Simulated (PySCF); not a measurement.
# Computed properties of MoF₆, SMILES [F][Mo]([F])([F])([F])([F])[F], multiplicity 1

MoF6, SMILES [F][Mo]([F])([F])([F])([F])[F], multiplicity 1. Coordinates come from a B3LYP-D3(BJ)/def2-SVP optimisation. The multiplicity is an assumed one; no other spin state was optimised. The isomer is the one that the SMILES or the coordinates give; other isomers of the formula were not compared. The def2 effective core potentials stand for the cores of Mo; spin–orbit coupling is left out. Other conformers were not sampled. All values are computed for the isolated molecule unless a solvent is named; none is compared with measurement here.

**Structure.** The optimised structure has Oh symmetry. All 15 harmonic modes at B3LYP-D3(BJ)/def2-SVP (PySCF) are real, so it is a minimum. All six Mo–F bonds are equal by symmetry, at 1.828 Å.

**Vibrations.** The strongest infrared lines (harmonic, unscaled, degenerate partners summed) lie at 760 cm⁻¹ (892 km/mol, F 71 %, Mo 29 %), 260 cm⁻¹ (97 km/mol, F 74 %, Mo 26 %). The softest mode is at 129 cm⁻¹ and the zero-point energy is 9.2 kcal/mol.

**Electronic structure.** B3LYP/def2-TZVP (PySCF) places the frontier levels at -12.50 and -6.06 eV, a gap of 6.44 eV, and gives a dipole moment of 0.00 D and a mean polarisability of 45.7 bohr³. PBE/def2-TZVP (PySCF) at the same geometry gives -10.67 and -6.19 eV, so its gap is 1.96 eV narrower. An orbital gap is neither the optical nor the fundamental gap.

**Excitations.** TDA-ωB97X/def2-SVPD (PySCF) has S1 at 5.22 eV (237 nm, f = 0.000, dark); all 10 singlets computed are dark or nearly so (f = 0.00). T1 (TDA) is at 4.74 eV, 0.48 eV under S1. TDA-PBE/def2-SVPD (PySCF) puts S1 at 4.45 eV. No vertical singlet excitation falls in the visible range (under 3.1 eV).
